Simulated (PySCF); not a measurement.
Cu(THT)(SH), C₄H₉CuS₂ (singlet state).
Z-matrix (Å and degrees, PBE0-D3(BJ)/def2-SVP geometry), rows numbered from 1:
```
Cu
S   1  2.2224
C   2  1.8524  1   98.18
C   3  1.5265  2  106.44  1  -104.34
C   4  1.5239  3  107.79  2    30.18
C   5  1.5180  4  105.99  3   -48.39
H   3  1.0984  2  108.30  1   133.67
H   3  1.0981  2  107.53  1    16.27
H   4  1.1005  3  110.36  2   153.00
H   4  1.1020  3  109.70  2   -88.98
H   5  1.1031  4  110.33  3    69.98
H   5  1.1010  4  112.14  3  -169.85
H   6  1.0982  2  108.23  1   -45.92
H   6  1.1007  2  108.02  1  -163.75
S   1  2.1399  2  172.84  3    40.34
H  15  1.3541  1   93.46  2  -173.97
```

Computed at PBE0/pcSseg-1 (pcSseg-2 on Cu) (PySCF, non-relativistic), with Q(63Cu) = −0.22 b, Q(33S) = −0.0678 b: Cu1, 63Cu (I = 3/2): χzz = 44.61 MHz, η = 0.381; S2, 33S (I = 3/2): χzz = 37.74 MHz, η = 0.717; S15, 33S (I = 3/2): χzz = -31.28 MHz, η = 0.811.

Q: Find the zero-field quadrupole resonance frequencies of 63Cu at Cu1.

A: From ν = (|χ|/2)√(1 + η²/3): ν = 22.84 MHz (copper bonded to 2 S).

Q: Where would the pure quadrupole (NQR) lines of 33S at S2 fall for the rigid, isolated species?

A: From ν = (|χ|/2)√(1 + η²/3): ν = 20.42 MHz (sulfur bonded to 2 C and Cu).

Q: Where would the pure quadrupole (NQR) lines of 33S at S15 fall for the rigid, isolated species?

A: From ν = (|χ|/2)√(1 + η²/3): ν = 17.27 MHz (sulfur bonded to Cu and H).

In a crystal, neighbours and librations shift these lines. A larger basis could move these couplings by a tenth or more. Field gradients at transition-metal nuclei can change strongly with the functional.

Run time: the PBE0/pcSseg-1 Cu:pcSseg-2 NMR shielding run behind this (16 atoms in its input) took 61 s of wall time on one thread of Arm Neoverse V2, with a peak memory of 1.2 GiB. The host was shared with other jobs.
